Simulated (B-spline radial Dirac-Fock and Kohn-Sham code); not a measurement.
## Cross section and asymmetry of the 6p1/2 subshell of Fm⁴⁺

System: the Fm⁴⁺ ion, [Rn] 5f10. The computed 6p1/2 threshold is 86.91 eV; without correlation, outer thresholds are uncertain by 1 to 2 eV. With an open shell the threshold is an average over the terms of the final ion.

Level of theory: independent-particle photoionisation in a Dirac-Hartree-Slater potential with a Latter tail, all multipoles, thresholds from Dirac-Fock ΔSCF; a radial B-spline solver. Interchannel coupling and autoionising resonances are not included, so magnitudes near threshold are approximate.

| kinetic energy (eV) | σ (Mb) | β |
| --- | --- | --- |
| 1.5 | 0.926 | 1.98 |
| 2.3 | 0.900 | 1.97 |
| 3.7 | 0.861 | 1.96 |
| 5.7 | 0.805 | 1.95 |
| 9.0 | 0.727 | 1.93 |
| 14.0 | 0.608 | 1.89 |
| 21.9 | 0.495 | 1.83 |
| 34.2 | 0.364 | 1.73 |
| 53.5 | 0.235 | 1.57 |
| 83.7 | 0.130 | 1.31 |
| 130.9 | 0.0630 | 0.94 |
| 204.6 | 0.0287 | 0.50 |
| 319.9 | 0.0128 | 0.08 |

The cross section shows no minimum in this range. It is largest at the lowest energy, 0.926 Mb. β ranges from 0.00 (at 400.0 eV) to 1.98.

Run: 14 s of CPU time on 1 thread of Neoverse-N1 (shared host), peak memory 0.48 GiB.
